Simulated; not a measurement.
Input (B3LYP-D3(BJ)/def2-TZVP):

Input:
```yaml
crystal:
  periodic: [false, false, false]
  atoms:
    - {symbol: C, position_ang: [1.56741911, 0.19226190, -0.24238186]}
    - {symbol: C, position_ang: [0.25541148, 0.08046390, 0.08999925]}
    - {symbol: C, position_ang: [-0.91196046, 0.43794183, 0.72246319]}
    - {symbol: C, position_ang: [-0.97167878, -0.65593163, -0.33290280]}
    - {symbol: H, position_ang: [2.04624097, -0.53299267, -0.89217095]}
    - {symbol: H, position_ang: [2.19702805, 0.97552997, 0.17314871]}
    - {symbol: H, position_ang: [-1.42213992, 1.39605464, 0.69285021]}
    - {symbol: H, position_ang: [-1.16542224, -1.69042698, -0.02450359]}
    - {symbol: H, position_ang: [-1.29085491, -0.47658087, -1.37239106]}
basis:
  gaussian:
    orbitals: def2-TZVP
hamiltonian:
  xc: b3lyp
  dispersion: d3bj
total_charge: -1
phonons: {temperatures: {t_min: 298.15, t_max: 298.15, t_step: 100}}
```

Output:

```
WARN dft: RAYON_NUM_THREADS=4 ignored (pool sized by the plan → 4); use --threads N
Functional definition: B3LYP
integrals: 0.05 GiB planned
940 factors; their error is unknown
mean field: 0.60 GiB planned
mean field evaluation 1: about -4222.9171 eV, gradient 4.6e1 eV
mean field evaluation 2: about -4218.6788 eV, gradient 6.0e1 eV
mean field evaluation 4: about -4228.2684 eV, gradient 4.4e0 eV
mean field evaluation 8: about -4228.2999 eV, gradient 4.9e-1 eV
mean field evaluation 16: about -4228.3002 eV, gradient 3.6e-5 eV
mean field -4228.30023117 eV, -155.3871674508 hartree, gradient 3.6e-5 eV, S^2 0.000000; 0 other end points of the search recorded, 0 dependent functions left out
the calculation of the forces begins
reference -4228.30047576 eV, -155.3871764393 hartree; 15, 15 occupied and 139, 139 virtual orbitals, 940 factors
these checks for a lower state are left out or cut short: stability, starts, cluster_reference, orbital_swaps, neighbouring_geometries, increment
integrals: 0.05 GiB planned
940 factors; their error is unknown
mean field: 0.60 GiB planned
mean field -4228.30008842 eV, -155.3871622048 hartree, gradient 2.9e-6 eV, S^2 0.000000; 0 other end points of the search recorded, 0 dependent functions left out
the calculation of the forces begins
reference -4228.30033321 eV, -155.3871712004 hartree; 15, 15 occupied and 139, 139 virtual orbitals, 940 factors
these checks for a lower state are left out or cut short: stability, starts, cluster_reference, orbital_swaps, neighbouring_geometries, increment
integrals: 0.05 GiB planned
940 factors; their error is unknown
mean field: 0.60 GiB planned
mean field -4228.29996856 eV, -155.3871578001 hartree, gradient 2.9e-6 eV, S^2 0.000000; 0 other end points of the search recorded, 0 dependent functions left out
the calculation of the forces begins
reference -4228.30021296 eV, -155.3871667814 hartree; 15, 15 occupied and 139, 139 virtual orbitals, 940 factors
these checks for a lower state are left out or cut short: stability, starts, cluster_reference, orbital_swaps, neighbouring_geometries, increment
integrals: 0.05 GiB planned
940 factors; their error is unknown
mean field: 0.60 GiB planned
mean field evaluation 32: about -4228.3128 eV, gradient 5.2e-1 eV
mean field -4228.30011532 eV, -155.3871631933 hartree, gradient 2.9e-6 eV, S^2 0.000000; 0 other end points of the search recorded, 0 dependent functions left out
the calculation of the forces begins
reference -4228.30035994 eV, -155.3871721828 hartree; 15, 15 occupied and 139, 139 virtual orbitals, 940 factors
these checks for a lower state are left out or cut short: stability, starts, cluster_reference, orbital_swaps, neighbouring_geometries, increment
integrals: 0.05 GiB planned
940 factors; their error is unknown
mean field: 0.60 GiB planned
mean field -4228.30010353 eV, -155.3871627600 hartree, gradient 2.9e-6 eV, S^2 0.000000; 0 other end points of the search recorded, 0 dependent functions left out
the calculation of the forces begins
reference -4228.30034809 eV, -155.3871717475 hartree; 15, 15 occupied and 139, 139 virtual orbitals, 940 factors
these checks for a lower state are left out or cut short: stability, starts, cluster_reference, orbital_swaps, neighbouring_geometries, increment
integrals: 0.05 GiB planned
940 factors; their error is unknown
mean field: 0.60 GiB planned
mean field -4228.30014844 eV, -155.3871644105 hartree, gradient 2.9e-6 eV, S^2 0.000000; 0 other end points of the search recorded, 0 dependent functions left out
the calculation of the forces begins
reference -4228.30039298 eV, -155.3871733971 hartree; 15, 15 occupied and 139, 139 virtual orbitals, 940 factors
these checks for a lower state are left out or cut short: stability, starts, cluster_reference, orbital_swaps, neighbouring_geometries, increment
[...]
these checks for a lower state are left out or cut short: stability, starts, cluster_reference, orbital_swaps, neighbouring_geometries, increment
integrals: 0.05 GiB planned
940 factors; their error is unknown
mean field: 0.60 GiB planned
mean field -4228.30024046 eV, -155.3871677921 hartree, gradient 2.9e-6 eV, S^2 0.000000; 0 other end points of the search recorded, 0 dependent functions left out
the calculation of the forces begins
reference -4228.30048506 eV, -155.3871767811 hartree; 15, 15 occupied and 139, 139 virtual orbitals, 940 factors
these checks for a lower state are left out or cut short: stability, starts, cluster_reference, orbital_swaps, neighbouring_geometries, increment
integrals: 0.05 GiB planned
940 factors; their error is unknown
mean field: 0.60 GiB planned
mean field -4228.30021244 eV, -155.3871667624 hartree, gradient 2.9e-6 eV, S^2 0.000000; 0 other end points of the search recorded, 0 dependent functions left out
the calculation of the forces begins
reference -4228.30045702 eV, -155.3871757504 hartree; 15, 15 occupied and 139, 139 virtual orbitals, 940 factors
these checks for a lower state are left out or cut short: stability, starts, cluster_reference, orbital_swaps, neighbouring_geometries, increment
integrals: 0.05 GiB planned
940 factors; their error is unknown
mean field: 0.60 GiB planned
mean field -4228.30020316 eV, -155.3871664213 hartree, gradient 2.9e-6 eV, S^2 0.000000; 0 other end points of the search recorded, 0 dependent functions left out
the calculation of the forces begins
reference -4228.30044777 eV, -155.3871754104 hartree; 15, 15 occupied and 139, 139 virtual orbitals, 940 factors
these checks for a lower state are left out or cut short: stability, starts, cluster_reference, orbital_swaps, neighbouring_geometries, increment
integrals: 0.05 GiB planned
940 factors; their error is unknown
mean field: 0.60 GiB planned
mean field evaluation 320: about -4228.3133 eV, gradient 2.9e-4 eV
mean field -4228.30023344 eV, -155.3871675342 hartree, gradient 2.9e-6 eV, S^2 0.000000; 0 other end points of the search recorded, 0 dependent functions left out
the calculation of the forces begins
reference -4228.30047802 eV, -155.3871765222 hartree; 15, 15 occupied and 139, 139 virtual orbitals, 940 factors
these checks for a lower state are left out or cut short: stability, starts, cluster_reference, orbital_swaps, neighbouring_geometries, increment
integrals: 0.05 GiB planned
940 factors; their error is unknown
mean field: 0.60 GiB planned
mean field -4228.30012711 eV, -155.3871636266 hartree, gradient 2.9e-6 eV, S^2 0.000000; 0 other end points of the search recorded, 0 dependent functions left out
the calculation of the forces begins
reference -4228.30037177 eV, -155.3871726176 hartree; 15, 15 occupied and 139, 139 virtual orbitals, 940 factors
these checks for a lower state are left out or cut short: stability, starts, cluster_reference, orbital_swaps, neighbouring_geometries, increment
integrals: 0.05 GiB planned
940 factors; their error is unknown
mean field: 0.60 GiB planned
mean field -4228.30016846 eV, -155.3871651459 hartree, gradient 2.9e-6 eV, S^2 0.000000; 0 other end points of the search recorded, 0 dependent functions left out
the calculation of the forces begins
reference -4228.30041298 eV, -155.3871741320 hartree; 15, 15 occupied and 139, 139 virtual orbitals, 940 factors
these checks for a lower state are left out or cut short: stability, starts, cluster_reference, orbital_swaps, neighbouring_geometries, increment
integrals: 0.05 GiB planned
940 factors; their error is unknown
mean field: 0.60 GiB planned
mean field -4228.30020623 eV, -155.3871665342 hartree, gradient 2.9e-6 eV, S^2 0.000000; 0 other end points of the search recorded, 0 dependent functions left out
the calculation of the forces begins
reference -4228.30045082 eV, -155.3871755228 hartree; 15, 15 occupied and 139, 139 virtual orbitals, 940 factors
these checks for a lower state are left out or cut short: stability, starts, cluster_reference, orbital_swaps, neighbouring_geometries, increment
integrals: 0.05 GiB planned
940 factors; their error is unknown
mean field: 0.60 GiB planned
mean field evaluation 352: about -4228.3002 eV, gradient 2.5e-6 eV
mean field -4228.30020925 eV, -155.3871666450 hartree, gradient 2.9e-6 eV, S^2 0.000000; 0 other end points of the search recorded, 0 dependent functions left out
the calculation of the forces begins
reference -4228.30045383 eV, -155.3871756334 hartree; 15, 15 occupied and 139, 139 virtual orbitals, 940 factors
these checks for a lower state are left out or cut short: stability, starts, cluster_reference, orbital_swaps, neighbouring_geometries, increment
integrals: 0.05 GiB planned
940 factors; their error is unknown
mean field: 0.60 GiB planned
mean field -4228.30019491 eV, -155.3871661182 hartree, gradient 2.9e-6 eV, S^2 0.000000; 0 other end points of the search recorded, 0 dependent functions left out
the calculation of the forces begins
reference -4228.30043949 eV, -155.3871751062 hartree; 15, 15 occupied and 139, 139 virtual orbitals, 940 factors
these checks for a lower state are left out or cut short: stability, starts, cluster_reference, orbital_swaps, neighbouring_geometries, increment
integrals: 0.05 GiB planned
940 factors; their error is unknown
mean field: 0.60 GiB planned
mean field -4228.30023400 eV, -155.3871675546 hartree, gradient 2.9e-6 eV, S^2 0.000000; 0 other end points of the search recorded, 0 dependent functions left out
the calculation of the forces begins
reference -4228.30047860 eV, -155.3871765436 hartree; 15, 15 occupied and 139, 139 virtual orbitals, 940 factors
these checks for a lower state are left out or cut short: stability, starts, cluster_reference, orbital_swaps, neighbouring_geometries, increment
integrals: 0.05 GiB planned
940 factors; their error is unknown
mean field: 0.60 GiB planned
mean field -4228.30020366 eV, -155.3871664398 hartree, gradient 2.9e-6 eV, S^2 0.000000; 0 other end points of the search recorded, 0 dependent functions left out
the calculation of the forces begins
reference -4228.30044827 eV, -155.3871754288 hartree; 15, 15 occupied and 139, 139 virtual orbitals, 940 factors
these checks for a lower state are left out or cut short: stability, starts, cluster_reference, orbital_swaps, neighbouring_geometries, increment
integrals: 0.05 GiB planned
940 factors; their error is unknown
mean field: 0.60 GiB planned
mean field -4228.30022142 eV, -155.3871670925 hartree, gradient 2.9e-6 eV, S^2 0.000000; 0 other end points of the search recorded, 0 dependent functions left out
the calculation of the forces begins
reference -4228.30046600 eV, -155.3871760805 hartree; 15, 15 occupied and 139, 139 virtual orbitals, 940 factors
these checks for a lower state are left out or cut short: stability, starts, cluster_reference, orbital_swaps, neighbouring_geometries, increment
integrals: 0.05 GiB planned
940 factors; their error is unknown
mean field: 0.60 GiB planned
mean field evaluation 384: about -4228.2998 eV, gradient 4.9e-1 eV
mean field -4228.30013337 eV, -155.3871638566 hartree, gradient 2.9e-6 eV, S^2 0.000000; 0 other end points of the search recorded, 0 dependent functions left out
the calculation of the forces begins
reference -4228.30037793 eV, -155.3871728439 hartree; 15, 15 occupied and 139, 139 virtual orbitals, 940 factors
these checks for a lower state are left out or cut short: stability, starts, cluster_reference, orbital_swaps, neighbouring_geometries, increment
integrals: 0.05 GiB planned
940 factors; their error is unknown
mean field: 0.60 GiB planned
mean field -4228.30016692 eV, -155.3871650896 hartree, gradient 2.9e-6 eV, S^2 0.000000; 0 other end points of the search recorded, 0 dependent functions left out
the calculation of the forces begins
reference -4228.30041155 eV, -155.3871740794 hartree; 15, 15 occupied and 139, 139 virtual orbitals, 940 factors
Total energy: -4228.55864990 eV, -155.3966641639 hartree
Atom 0 at     1.567419     0.192262    -0.242382 Å, force     0.000671    -0.000721     0.000512 eV/Å
Atom 1 at     0.255411     0.080464     0.089999 Å, force    -0.001392    -0.000200    -0.000782 eV/Å
Atom 2 at    -0.911960     0.437942     0.722463 Å, force     0.001597     0.000327    -0.000699 eV/Å
Atom 3 at    -0.971679    -0.655932    -0.332903 Å, force    -0.000573    -0.000163     0.000579 eV/Å
Atom 4 at     2.046241    -0.532993    -0.892171 Å, force    -0.000074    -0.000084     0.000373 eV/Å
Atom 5 at     2.197028     0.975530     0.173149 Å, force    -0.000243     0.000528    -0.000174 eV/Å
Atom 6 at    -1.422140     1.396055     0.692850 Å, force    -0.000531     0.000149     0.000746 eV/Å
Atom 7 at    -1.165422    -1.690427    -0.024504 Å, force     0.000537     0.000005    -0.000175 eV/Å
Atom 8 at    -1.290855    -0.476581    -1.372391 Å, force     0.000007     0.000160    -0.000379 eV/Å
Dipole moment:    -0.024015    -0.046973    -0.307855 e Å
Vibrations: 350.42 400.36 520.98 548.92 643.64 751.68 912.98 949.20 991.04 1012.06 1073.12 1121.25 1159.16 1448.24 1490.13 1709.46 2900.29 2948.69 3079.08 3101.48 3145.96 cm⁻¹, zero-point energy 1.875768 eV
```
